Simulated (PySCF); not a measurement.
C5H9N, SMILES C=C1CN(C)C1. Atoms are numbered in the order given.

```xyz
15

C      2.4427     0.0850     0.0000
C      1.1150     0.0415     0.0000
C      0.0315    -0.0344    -1.0594
N     -0.9220    -0.4152     0.0000
C     -2.2364     0.1691     0.0000
C      0.0315    -0.0344     1.0594
H      3.0105     0.1033    -0.9347
H      3.0105     0.1033     0.9347
H     -0.1822     0.9585    -1.5140
H      0.1559    -0.7701    -1.8740
H     -2.2247     1.2853     0.0000
H     -2.7979    -0.1618    -0.8887
H     -2.7979    -0.1618     0.8887
H      0.1559    -0.7701     1.8740
H     -0.1822     0.9585     1.5140
```
Charge 0, spin multiplicity 1.

Coordinates come from a B3LYP-D3(BJ)/def2-SVP optimisation.

Level of theory: PBE/def2-TZVP (PySCF).

Atomic charges (e):

| atom | IAO | meta-Löwdin |
|---|---|---|
| C1 | -0.35 | -0.30 |
| C2 | 0.03 | 0.03 |
| C3 | -0.17 | -0.13 |
| N4 | -0.25 | -0.20 |
| C5 | -0.32 | -0.25 |
| C6 | -0.17 | -0.13 |
| H7 | 0.15 | 0.12 |
| H8 | 0.15 | 0.12 |
| H9 | 0.12 | 0.10 |
| H10 | 0.15 | 0.12 |
| H11 | 0.10 | 0.07 |
| H12 | 0.15 | 0.12 |
| H13 | 0.15 | 0.12 |
| H14 | 0.15 | 0.12 |
| H15 | 0.12 | 0.10 |

Computed Mayer and Wiberg (Löwdin basis) orders of the bonds:
```tsv
bond	Mayer	Wiberg
C1–C2	1.88	2.12
C2–C3	1.03	1.13
C3–N4	1.05	1.22
N4–C5	0.98	1.39
C2–C6	1.03	1.13
N4–C6	1.05	1.22
C1–H7	0.95	0.88
C1–H8	0.95	0.88
C3–H9	0.91	0.85
C3–H10	0.92	0.88
C5–H11	0.94	0.91
C5–H12	0.97	0.92
C5–H13	0.97	0.92
C6–H14	0.92	0.88
C6–H15	0.91	0.85
```
